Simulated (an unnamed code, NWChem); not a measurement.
# Abstraction of F: C2HF + CH7Si2 → C2H + CH7FSi2

Gas-phase species: C2HF (fluoroacetylene) `C#CF`, singlet; CH7Si2 `[SiH2]C[SiH3]`, doublet; C2H `[C]#C`, doublet; CH7FSi2 `F[SiH2]C[SiH3]`, singlet. A radical takes F: the energy is the difference in strength between the C–F bond broken and the Si–F bond made.

Shapes, held fixed at every level: PBE0-D4/def2-TZVP. Flexible molecules stand in one conformer, not always the lowest. Programs: unnamed code, NWChem 7.3.0. Electronic energies: no zero-point or thermal term.

**Question.** Estimate ΔE of this reaction.

**Answer.** B2PLYP/def2-TZVPP gives ΔE = -87.3 kJ/mol; the levels span -152.6 to -34.2. The median of the levels is -77.8. No measured value is set beside it here. Spin contamination: C2H (⟨S²⟩ up to 1.12). Open shells run unrestricted. B2PLYP/def2-TZVPP lies outside the range of the other correlated levels here, so it shouldn't be taken on trust.

```
              level           kind  ΔE (kJ/mol)
        HF/def2-SVP   Hartree–Fock       -127.9
      HF/def2-TZVPP   Hartree–Fock       -152.6
  PBE-D4/def2-TZVPP            GGA        -50.7
      PBE0/def2-SVP  global hybrid        -34.2
B3LYP-D4/def2-TZVPP  global hybrid        -77.8
 PBE0-D4/def2-TZVPP  global hybrid        -64.5
  B2PLYP/def2-TZVPP  double hybrid        -87.3
```
